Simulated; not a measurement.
One change: `C[SiH2][AlH][S][AlH2]` becomes `C[SiH2][AlH][AlH2]`.

PBE0-D4/def2-TZVP geometries, multiplicity 1. Each molecule was computed in one conformer, which needn't be the lowest.

```tsv
property	`C[SiH2][AlH][S][AlH2]`
LUMO energy (B3LYP/def2-TZVPP) / eV	-2.06
LUMO energy (ωB97M-V/def2-TZVPP) / eV	-0.27
zero-point energy (PBE0-D4/def2-TZVP) / kJ/mol	202.1
LUMO energy (PBE/def2-TZVPP) / eV	-2.65
HOMO–LUMO gap (ωB97M-V/def2-TZVPP) / eV	8.97
ideal-gas entropy at 298 K and 1 bar (rigid rotor, harmonic PBE0-D4/def2-TZVP) / J/(mol·K)	431
```

Problem. What does the change do to each property? (Best estimate.)

Solution. The calculation gave: 
| property | `C[SiH2][AlH][AlH2]` | shift |
| --- | --- | --- |
| LUMO energy (B3LYP/def2-TZVPP) / eV | -2.43 | -0.37 |
| LUMO energy (ωB97M-V/def2-TZVPP) / eV | -0.65 | -0.38 |
| zero-point energy (PBE0-D4/def2-TZVP) / kJ/mol | 192.5 | -9.6 |
| LUMO energy (PBE/def2-TZVPP) / eV | -3.01 | -0.36 |
| HOMO–LUMO gap (ωB97M-V/def2-TZVPP) / eV | 7.77 | -1.20 |
| ideal-gas entropy at 298 K and 1 bar (rigid rotor, harmonic PBE0-D4/def2-TZVP) / J/(mol·K) | 402 | -29 |

With PBE0 the HOMO rises by 0.70 eV and the LUMO falls by 0.38 eV, so the gap narrows by about 1.08 eV. PBE moves the HOMO by 0.59 eV and ωB97M-V by 0.82 eV. The zero-point energy changes by -9.6 kJ/mol with -3 modes. Modes under 60 cm⁻¹, often nearly free rotors, make the harmonic entropy too high.

B3LYP here is the variant with VWN-RPA as its local correlation; programs differ in this.

Wall-clock times of runs on species here (12 to 13 atoms): PBE0-D4/def2-TZVPP single point (2 runs), 1.9 to 6 s each; B97M-V/def2-TZVPP single point (2 runs), 4.3 to 14 s each; PBE0-D4/def2-TZVP relaxation (2 runs), 32 s to 2.5 min each; PBE0-D4/def2-TZVP vibrational analysis (2 runs), 88 s to 4.6 min each. They ran on 4 threads of Arm Neoverse V1 or Intel Xeon Platinum 8581C. The hosts were shared with other jobs. The program was a development build.
